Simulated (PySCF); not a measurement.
ClGaH4O2S, neutral, multiplicity 1.

```xyz
9

Ga     0.3890    -0.2308     0.0000
Cl    -1.0133    -1.8950     0.0000
O      1.2164     0.2126     1.5352
H      1.0785    -0.4337     2.2392
O      1.2164     0.2126    -1.5352
H      1.0785    -0.4337    -2.2392
S     -1.0066     2.0006     0.0000
H     -0.1738     2.4133    -0.9860
H     -0.1738     2.4133     0.9860
```

Coordinates come from a B3LYP-D3(BJ)/def2-SVP optimisation. The structure was generated by enumeration; whether it is a known compound was not checked. The values are those of a single conformer.

The numbers are results of PySCF with PBE/pcSseg-1, not measurements. Non-relativistic, no solvent.

Q: Give the absolute GIAO shielding of each atom: isotropic value and principal components (ppm). (Estimate from the structure and the level; the computed values follow.)

A: 
```tsv
atom	σ(iso)	σ11	σ22	σ33	span
Ga1	1426.6	1191.0	1512.1	1576.7	385.6
Cl2	904.6	798.1	859.1	1056.5	258.3
O3	247.4	161.4	270.8	310.0	148.5
H4	29.4	21.7	24.8	41.7	20.0
O5	247.4	161.4	270.8	310.0	148.5
H6	29.4	21.7	24.8	41.7	20.0
S7	623.7	487.2	649.7	734.3	247.1
H8	28.1	21.8	26.1	36.4	14.5
H9	28.1	21.8	26.1	36.4	14.5
```
